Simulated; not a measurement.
# A rate constant, worked out

An elementary step of CH8BNS, closed shell (CH₅N ([CH3][NH2]) + BH₃S ([BH2][SH]) → CH₆BN ([BH2][NH][CH3]) + H₂S; B–S, H–N broken or loosened, B–N, S–H formed or tightened). The start structure is the complex of the reactants, bound by 1.13 eV, and the electronic barrier above it is 1.491 eV by CCSD(T) at an estimated basis limit (MP2 extrapolated from triple and quadruple zeta, plus CCSD(T) − MP2 in triple zeta). Computed with an electronic-structure code (basis: def2-TZVPP and def2-QZVPP); correlated methods freeze the cores. Extrapolation: Hartree–Fock as exp(−7.88 √X), correlation as X^−2.97. Harmonic wavenumbers at PBE0-D4/def2-TZVP, in cm⁻¹:

Start: 114, 205, 252, 326, 367, 601, 637, 693, 778, 896, 979, 1025, 1055, 1139, 1157, 1174, 1296, 1354, 1441, 1491, 1504, 1631, 2482, 2534, 2706, 3073, 3159, 3175, 3479, 3549.

Saddle: 936i, 104, 165, 249, 339, 408, 469, 509, 676, 803, 864, 955, 1015, 1122, 1144, 1178, 1203, 1285, 1419, 1450, 1486, 1510, 1537, 2549, 2629, 2717, 3024, 3089, 3118, 3594.

(1) Work out the transition-state-theory rate constant at 800 K from these numbers alone (harmonic vibrations; rotation, path degeneracy and anharmonicity left out), and the Wigner tunnelling factor. Use 1 cm⁻¹ = 1.2398 × 10⁻⁴ eV and k_B = 8.617 × 10⁻⁵ eV/K.

T1 diagnostic: at most 0.012.

Answers

(1) Zero-point energies, half the sums: start 44272/2 cm⁻¹ = 2.7445 eV; saddle, real modes only, 40610/2 cm⁻¹ = 2.5175 eV.
Barrier with zero-point energy: 1.491 + 2.5175 − 2.7445 = 1.2640 eV.
k_BT = 0.06894 eV, so the barrier is 18.34 k_BT.
Vibrational partition functions from the zero-point level, ln q = −Σ ln(1 − exp(−hν/k_BT)): start 8.488, saddle 8.928.
k = (k_BT/h) exp(ln q‡ − ln q) exp(−E0/k_BT), with log₁₀(k_BT/h in s⁻¹) = 13.22: log₁₀ k = 13.22 + (0.440 − 18.34)/2.3026 = 5.45, so k ≈ 3 × 10^(5) s⁻¹.
Wigner factor: 1 + (hν‡/k_BT)²/24 = 1 + (1.68)²/24 = 1.12. A change of 1 kcal/mol (0.043 eV) in the barrier would change k by a factor of 1.9 at this temperature.

Labels in which every atom is bracketed show which atoms are joined, not bond orders.

For scale, one of the runs: CCSD(T)/def2-TZVPP, 247 basis functions (an equivalent command: `dft run in.yaml --threads 4`). Hardware: 4 CPU threads, shared host. Wall time 93 s; peak host memory 5.1 GiB.
